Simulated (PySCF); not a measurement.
Species: C6H9F.
Structure used (PBE0-D3(BJ)/def2-SVP), in Å, numbered top down from 1:
```xyz
16
C6H9F angstrom
F      0.0494    2.7100   -1.0590
C      0.1695    1.4155   -0.7326
C      1.3647    0.8248   -0.7173
C      1.5334   -0.6125   -0.3208
C      0.2939   -1.1590    0.3820
C     -0.9773   -0.7578   -0.3573
C     -1.1280    0.7600   -0.4033
H      2.2396    1.4153   -1.0027
H      1.7600   -1.2210   -1.2169
H      2.4164   -0.7164    0.3319
H      0.2542   -0.7583    1.4102
H      0.3599   -2.2543    0.4740
H     -0.9322   -1.1471   -1.3892
H     -1.8648   -1.2110    0.1101
H     -1.4939    1.1535    0.5629
H     -1.8757    1.0660   -1.1539
```

The calculation used core-valence-separated Tamm–Dancoff BHandHLYP/aug-pcX-1 (pcseg-1 on H) in PySCF, non-relativistic, gas phase, PBE0-D3(BJ)/def2-SVP geometry. Absolute energies from this functional tend to lie a few eV below measured edges; no shift was applied.

The lowest roots of each edge with f over 0.003 (five at most, numbered afresh; weaker and dark ones are left out), with transition dipoles (au) in the frame of the coordinates:

| root | edge | E (eV) | μx | μy | μz |
| --- | --- | --- | --- | --- | --- |
| 1 | C | 283.17 | 0.0122 | 0.0253 | 0.0855 |
| 2 | C | 284.90 | -0.0121 | -0.0235 | -0.0963 |
| 3 | C | 285.50 | -0.0038 | 0.0276 | -0.0349 |
| 4 | C | 285.57 | -0.0333 | -0.0292 | -0.0112 |
| 5 | C | 285.65 | -0.0376 | 0.0220 | 0.0088 |
| 6 | F | 686.28 | -0.0007 | -0.0120 | -0.0201 |
| 7 | F | 686.47 | -0.0031 | 0.0276 | -0.0124 |
| 8 | F | 687.14 | -0.0036 | 0.0302 | -0.0074 |
| 9 | F | 688.12 | -0.0049 | 0.0202 | -0.0084 |

**Question.** What are the oscillator strengths?

**Answer.** f = (2/3) ΔE |μ|², with ΔE in hartree (27.2114 eV):

| root | ΔE (Eh) | \|μ\|² (au) | f | core hole on |
| --- | --- | --- | --- | --- |
| 1 | 10.4063 | 0.008099 | 0.056 | C3 |
| 2 | 10.4699 | 0.009972 | 0.070 | C2 |
| 3 | 10.4919 | 0.001994 | 0.014 | C5 |
| 4 | 10.4946 | 0.002087 | 0.015 | C6 |
| 5 | 10.4975 | 0.001975 | 0.014 | C4 |
| 6 | 25.2204 | 0.000548 | 0.009 | F1 |
| 7 | 25.2272 | 0.000925 | 0.016 | F1 |
| 8 | 25.2518 | 0.000980 | 0.017 | F1 |
| 9 | 25.2878 | 0.000503 | 0.009 | F1 |

**Question.** Molecules are fixed in this frame and the field points along z. What effective strengths 3 f cos²θ do the roots have (θ between field and μ)?

**Answer.** root 1 (C3): 0.152, root 2 (C2): 0.194, root 3 (C5): 0.026, root 4 (C6): 0.003, root 5 (C4): 0.002, root 6 (F1): 0.020, root 7 (F1): 0.008, root 8 (F1): 0.003, root 9 (F1): 0.004. Root 2 is the strongest. Averaged over all orientations cos²θ is 1/3, which gives f back.

One conformer stands for the species.

Run time: the PySCF run behind this (16 atoms in its input) took 31 s of wall time on one thread (processor not recorded).
